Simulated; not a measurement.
Species: Bk2+. Configuration: [Rn] 5f9.

All-electron calculation, Dirac Kohn-Sham, PBE, spin-unpolarised, spherical densities, point nucleus; open shells are shared between the two j in proportion to 2j + 1. Program: a radial shooting solver on a logarithmic mesh with Libxc functionals.

Energy parts (eV):
| part | energy |
|---|---|
| total | -876980.30 |
| kinetic | 1112245.18 |
| electron-nucleus | -2298012.74 |
| Hartree | 323180.13 |
| exchange-correlation | -14392.87 |

Orbitals (lengths in bohr, moments of r in powers of bohr; <r^-3> diverges for s and p1/2; r(max) is where P^2 peaks):
| orbital | occ. | eigenvalue (eV) | <r^-3> | r(max) | <1/r> |
|---|---|---|---|---|---|
| 1s1/2 | 2 | -132023.9 | - | 0.007332 | 136.2 |
| 2s1/2 | 2 | -25173.56 | - | 0.04463 | 34.81 |
| 2p1/2 | 2 | -24303.01 | - | 0.03137 | 34.64 |
| 2p3/2 | 4 | -19300.43 | 42900 | 0.04098 | 24.24 |
| 3s1/2 | 2 | -6469.914 | - | 0.1264 | 12.56 |
| 3p1/2 | 2 | -6076.449 | - | 0.1167 | 12.44 |
| 3p3/2 | 4 | -4907.565 | 10890 | 0.1356 | 9.677 |
| 3d3/2 | 4 | -4302.457 | 1949 | 0.1039 | 9.581 |
| 3d5/2 | 6 | -4073.143 | 1452 | 0.1088 | 9.058 |
| 4s1/2 | 2 | -1708.016 | - | 0.2806 | 5.385 |
| 4p1/2 | 2 | -1528.416 | - | 0.2762 | 5.265 |
| 4p3/2 | 4 | -1215.585 | 2960 | 0.3123 | 4.319 |
| 4d3/2 | 4 | -935.3427 | 502.9 | 0.2993 | 4.144 |
| 4d5/2 | 6 | -879.0109 | 363.8 | 0.3094 | 3.960 |
| 4f5/2 | 6 | -509.9045 | 92.79 | 0.2599 | 3.712 |
| 4f7/2 | 8 | -494.5791 | 86.21 | 0.2643 | 3.643 |
| 5s1/2 | 2 | -397.6141 | - | 0.5750 | 2.425 |
| 5p1/2 | 2 | -325.2799 | - | 0.5887 | 2.310 |
| 5p3/2 | 4 | -246.6545 | 740.0 | 0.6617 | 1.951 |
| 5d3/2 | 4 | -141.7307 | 106.4 | 0.7053 | 1.731 |
| 5d5/2 | 6 | -130.0518 | 75.59 | 0.7285 | 1.658 |
| 5f5/2 | 3.85714 | -18.2601 | 9.429 | 0.8896 | 1.118 |
| 5f7/2 | 5.14286 | -16.7919 | 8.424 | 0.9084 | 1.082 |
| 6s1/2 | 2 | -68.2543 | - | 1.214 | 1.009 |
| 6p1/2 | 2 | -47.1650 | - | 1.321 | 0.8909 |
| 6p3/2 | 4 | -34.9662 | 107.1 | 1.533 | 0.7366 |
| 6d3/2 | 0 | -13.5932 | 6.917 | 2.119 | 0.4795 |
| 6d5/2 | 0 | -12.8604 | 4.667 | 2.231 | 0.4545 |
| 7s1/2 | 0 | -15.1858 | - | 3.017 | 0.3754 |

The highest occupied level is 5f7/2 at -16.792 eV. Summed over all electrons, <r^2> = 54.91 bohr^2, which gives a Langevin (diamagnetic) susceptibility term of -43.5 x 10^-6 cm^3/mol.

Timing: the run behind this took 0.22 s on one thread (processor not recorded).
